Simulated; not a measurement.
Results of a calculation; reference values are marked as such.
Rg I, 111 electrons, occupied as [Rn] 5f14 6d10 7s1 (a chosen configuration; the ground configuration is not known).

Code: a radial shooting solver on a logarithmic mesh with Libxc functionals. Model: Dirac Kohn-Sham, PBE, spin-unpolarised, spherical densities, finite nucleus; Fermi nuclear charge, rms radius 6.05 fm (estimated from 0.836 A^(1/3) + 0.57 fm).

Energy parts (eV):
| part | energy |
|---|---|
| total | -1257095.07 |
| kinetic | 1775741.53 |
| electron-nucleus | -3464372.86 |
| Hartree | 450322.10 |
| exchange-correlation | -18785.84 |

Orbitals (lengths in bohr, moments of r in powers of bohr; r(90%) holds 90 % of the orbital's charge):
orbital,occ.,eigenvalue (eV),r(90%)
1s1/2,2,-186712.0,0.0190
2s1/2,2,-37754.80,0.0662
2p1/2,2,-36794.19,0.0559
2p3/2,4,-26495.29,0.0735
3s1/2,2,-10079.55,0.162
3p1/2,2,-9603.928,0.154
3p3/2,4,-7120.267,0.186
3d3/2,4,-6367.424,0.165
3d5/2,6,-5937.956,0.173
4s1/2,2,-2855.482,0.334
4p1/2,2,-2622.200,0.332
4p3/2,4,-1917.696,0.391
4d3/2,4,-1552.809,0.388
4d5/2,6,-1437.859,0.404
4f5/2,6,-958.7030,0.387
4f7/2,8,-925.0312,0.394
5s1/2,2,-726.9441,0.651
5p1/2,2,-623.1160,0.667
5p3/2,4,-423.3692,0.786
5d3/2,4,-271.6525,0.849
5d5/2,6,-243.2097,0.886
6s1/2,2,-124.7342,1.34
6p1/2,2,-88.0739,1.46
5f5/2,6,-65.5155,1.09
5f7/2,8,-59.6926,1.12
6p3/2,4,-48.1560,1.82
7s1/2,1,-8.3909,3.81
6d3/2,4,-8.1692,2.70
6d5/2,6,-5.4457,3.03
7p1/2,0,-2.3586,5.57

The highest occupied level is 6d5/2 at -5.446 eV. The electron density at the nucleus is 3.199e+07 e/bohr^3. The density falls to 0.001 e/bohr^3 at r = 4.37 bohr. Summed over all electrons, <r^2> = 78.87 bohr^2, which gives a Langevin (diamagnetic) susceptibility term of -62.5 x 10^-6 cm^3/mol.

The calculation behind this took 0.22 s of wall time on one thread (processor not recorded).
